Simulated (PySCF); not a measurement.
Job file and geometry (Å, from GFN2-xTB) of an NMR shielding run on SMILES F[CH2][GeH2][NH][GeH3], CH8FGe2N, GIAO PBE0/pcSseg-1 NMR shielding, non-relativistic, gas phase in PySCF 2.14.0, density-fitted response routines; density fitting, a coarse starting grid and PySCF grid level 2 are the driver's defaults:

```
$ OMP_NUM_THREADS=1 python probes_run.py task.json out

{"job": {"kind": "nmr", "xc": "PBE0", "basis": "pcSseg-1"}, "charge": 0, "multiplicity": 1}
F      0.500440    -1.336347     1.181124
C      1.531228    -0.903887     0.362391
Ge     1.094759     0.940857    -0.228323
N     -0.649969     0.844221    -0.687885
Ge    -1.920909    -0.267159     0.034651
H      2.452150    -0.980052     0.944642
H      1.576459    -1.604178    -0.475419
H      1.363537     1.930671     0.886487
H      1.900096     1.344916    -1.438250
H     -1.026383     1.660578    -1.143738
H     -1.665524    -1.654826    -0.455371
H     -3.217891     0.242953    -0.524925
H     -1.942382    -0.217260     1.526888
```

Question: Write the output of this run.

Answer: 
```
coarse grid: 50208 points
cycle   1  E = -4350.1815853711  dE = -1.019e+00  |g| = 1.301e+00  |ddm| = 3.373e+00
cycle   2  E = -4350.0555774412  dE =  1.260e-01  |g| = 1.475e+00  |ddm| = 1.357e+00
cycle   3  E = -4350.3009986884  dE = -2.454e-01  |g| = 2.489e-01  |ddm| = 9.781e-01
cycle   4  E = -4350.3123496988  dE = -1.135e-02  |g| = 8.306e-02  |ddm| = 2.230e-01
cycle   5  E = -4350.3133980007  dE = -1.048e-03  |g| = 1.224e-02  |ddm| = 6.531e-02
cycle   6  E = -4350.3134217741  dE = -2.377e-05  |g| = 4.886e-03  |ddm| = 1.090e-02
cycle   7  E = -4350.3134250307  dE = -3.257e-06  |g| = 7.500e-04  |ddm| = 3.005e-03
final grid: 102856 points
cycle   8  E = -4350.3134171753  dE = -6.026e-09  |g| = 9.219e-04  |ddm| = 1.460e-03
cycle   9  E = -4350.3134170201  dE =  1.552e-07  |g| = 1.347e-03  |ddm| = 1.425e-03
cycle  10  E = -4350.3134173348  dE = -3.146e-07  |g| = 1.035e-04  |ddm| = 8.176e-04
cycle  11  E = -4350.3134173371  dE = -2.326e-09  |g| = 2.766e-05  |ddm| = 1.081e-04
cycle  12  E = -4350.3134173372  dE = -1.364e-10  |g| = 4.564e-06  |ddm| = 2.166e-05
converged SCF energy = -4350.3134173372

GIAO shielding tensors (ppm)
atom      isotropic    diamagn.    paramagn.     s11        s22        s33       span
  0 F      464.406     476.710     -12.304    386.124    484.045    523.050    136.926
  1 C      104.959     245.312    -140.353     50.945     85.849    178.084    127.139
  2 Ge    1420.041    2755.254   -1335.213   1306.873   1382.041   1571.211    264.338
  3 N      292.972     328.034     -35.062    256.274    278.892    343.748     87.475
  4 Ge    1459.581    2755.704   -1296.123   1329.388   1417.638   1631.719    302.331
  5 H       26.380      28.115      -1.735     21.419     26.086     31.634     10.214
  6 H       26.255      29.208      -2.953     20.990     26.023     31.751     10.761
  7 H       26.590      28.819      -2.229     19.615     21.472     38.683     19.068
  8 H       26.947      28.676      -1.728     19.979     21.808     39.055     19.076
  9 H       32.959      32.684       0.275     20.697     29.984     48.196     27.499
 10 H       27.214      29.814      -2.600     20.376     23.129     38.137     17.761
 11 H       27.325      28.811      -1.486     20.152     22.715     39.107     18.955
 12 H       27.161      29.550      -2.389     20.416     22.990     38.078     17.662
```

Relativistic effects, spin–orbit coupling among them, are left out; they matter for Ge and for the light atoms bonded to it.

Size and cost of the density-fitted run: 173 basis functions, 24 s wall time on 1 thread of an Intel Xeon Platinum 8488C, shared host; peak memory 0.75 GiB.
